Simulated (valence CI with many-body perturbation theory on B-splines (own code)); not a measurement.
Results of a calculation; reference values are marked as such.
## Sensitivity of CI+MBPT for Pa⁹⁺

Level of theory: valence CI with perturbative core correlation (CI+MBPT): four valence electrons over a frozen Dirac-Fock core [Xe] 4f14 5d10, a basis of 5 s, 5 p, 5 d, 5 f, 2 g functions for each j, with the one-electron correlation potential Σ1 (screened to all orders), the two-electron term Σ2, the three-electron term Σ3, Breit, model QED; selected single and double excitations, second order for the rest, scaled by the run's own slope (own B-spline code, finite nucleus).

No measured spectrum was set against this ion. As an estimate, levels hold to about 250 cm⁻¹ or 0.2 % of their energy and the worst to 1 %, as in measured heavy ions of charge 2 to 7; those with d or f electrons hold less well.

The reference run has the lowest level (6s^2 6p1/2^2) J=0 and an ionisation energy of 138.335 eV. Its largest variational space holds 9999 state functions.

Levels are named by their leading jj configuration (3d3/2^4 stands for four electrons in 3d with j = 3/2), which in mixed levels can hold well under half, so a name can repeat and another be missing.

Changed runs:
A. Breit term on → off; highest l in the core sums 6 → 5
B. core polarisation of operators on → off; averaging of valence orbitals over low configurations on → off
C. highest l in the core sums 6 → 7
D. scale of Σ1 1 → 0 (bad on purpose)

Excitation energies of the reference run in cm⁻¹, and shifts in cm⁻¹:

| Level | Reference | A | B | C | D |
| --- | --- | --- | --- | --- | --- |
| (6s^2 6p1/2 6p3/2) J=1 | 86028 | +1046 | +7.6 | -34 | -2608 |
| (6s^2 6p1/2 6p3/2) J=2 | 92968 | +1057 | +6.7 | -28 | -2646 |
| (5f5/2 6s^2 6p1/2) J=3 | 161184 | +1735 | +311 | +303 | -1091 |
| (5f5/2 6s^2 6p1/2) J=2 | 169285 | +1787 | +266 | +261 | -1646 |
| (5f7/2 6s^2 6p1/2) J=3 | 172340 | +1981 | +322 | +300 | -1908 |
| (5f7/2 6s^2 6p1/2) J=4 | 175091 | +2036 | +351 | +301 | -1957 |
| (6s^2 6p3/2^2) J=2 | 187614 | +2073 | +34 | -28 | -4809 |
| (6s^2 6p3/2^2) J=0 | 204058 | +2071 | +1.6 | -57 | -5391 |
| (6s 6p1/2^2 6p3/2) J=2 | 242886 | +665 | +16 | -38 | -4418 |
| (5f5/2 6s^2 6p3/2) J=3 | 254062 | +2792 | +314 | +266 | -3779 |
| (5f5/2 6s^2 6p3/2) J=4 | 259407 | +2908 | +329 | +267 | -4162 |
| (5f5/2 6s^2 6p3/2) J=2 | 261729 | +2768 | +326 | +265 | -3800 |
| Ionisation energy (eV) | 138.335 | +0.229 | +0.002 | -0.018 | -2.096 |

Timing: 5 timed runs behind this needed 1.9 to 2.2 min of wall time each (median 2.1 min), on one thread of Intel Xeon Platinum 8259CL (Skylake/Cascade Lake). The hosts were shared with other jobs.
